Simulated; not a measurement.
CH₆GeSSi (`[SiH3][C](=S)[GeH3]`), relaxed with RKS PBE0-D4/def2-TZVP in the Gaussian-basis code of the program from a PBE-D4/def2-SVP geometry. The force threshold is 0.005 eV/Å; the program also tests the step.

Charge 0, multiplicity 1.

Start:

```xyz
10

Si    0.602   -1.607    0.128
C     0.381    0.242    0.553
S     1.250    0.856    1.806
Ge   -0.836    1.455   -0.455
H     0.292   -2.425    1.349
H    -0.303   -2.028   -0.999
H     2.032   -1.834   -0.277
H    -1.843    2.068    0.550
H    -1.598    0.690   -1.572
H     0.023    2.583   -1.081
```

(1) How much energy does the relaxation release, and in how many steps? (An estimate is asked.)

(2) Which bonds change most? (An estimate is asked.)

(3) Give the relaxed structure. (Estimate.)

Answers

(1) The calculation gave: 0.04 eV, in 4 steps.

(2) Computed: C2–S3 from 1.644 to 1.619 Å; Si1–C2 from 1.910 to 1.889 Å; Si1–H7 from 1.504 to 1.485 Å; Si1–H5 from 1.502 to 1.483 Å.

(3) The calculation gave: 
```xyz
10

Si    0.601   -1.593    0.129
C     0.366    0.233    0.551
S     1.206    0.824    1.803
Ge   -0.826    1.447   -0.454
H     0.317   -2.400    1.341
H    -0.310   -2.006   -0.972
H     2.008   -1.794   -0.300
H    -1.819    2.061    0.541
H    -1.583    0.682   -1.555
H     0.040    2.547   -1.083
```

Wall-clock time of a run on this molecule (10 atoms): PBE0-D4/def2-TZVP relaxation, 23 s. It ran on 4 threads of Arm Neoverse V1. The host was shared, so the time is rough. The program was a development build.
